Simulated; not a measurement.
Results of a calculation; reference values are marked as such.
All-electron atom: Fe2+ in [Ar] 3d6. Level of theory: Dirac Kohn-Sham, LDA (Slater exchange, Perdew-Wang correlation), spin-unpolarised, spherical densities, finite nucleus; open shells fill j = l - 1/2 first; Fermi nuclear charge, rms radius 3.7377 fm (a radial shooting solver on a logarithmic mesh with Libxc functionals).

Normalised radial functions P(r) = r R(r) (large component), r in bohr:

```
   r/bohr * 2p3/2, o 3p3/2 (the largest magnitude, 1.93, reaches the edge; | marks zero, & curves that meet)
 0.005667                             &
 0.008523                             &
  0.01271                             o*
  0.01912                             |o*
  0.02875                             | o *
  0.04289                             |  o    *
  0.06451                             |    o        *
    0.097                             |      o             *
   0.1447                             |       o                  *
   0.2176                             |     o                    *
   0.3273                           o |                  *
   0.4882                 o           |        *
   0.7342             o               | *
    1.104                 o           *
    1.647                        o    *
    2.477                            o*
    3.725                             &
    5.557                             &
    8.356                             &
```

2p3/2: eigenvalue -711.86 eV, 0 radial nodes, <r> = 0.237 bohr, 90 % of the charge inside 0.388 bohr. 3p3/2: eigenvalue -77.918 eV, 1 radial node at r = 0.299 bohr, <r> = 0.862 bohr, 90 % of the charge inside 1.33 bohr.

Cost: the calculation behind this took 0.1 s of wall time on one thread (processor not recorded).
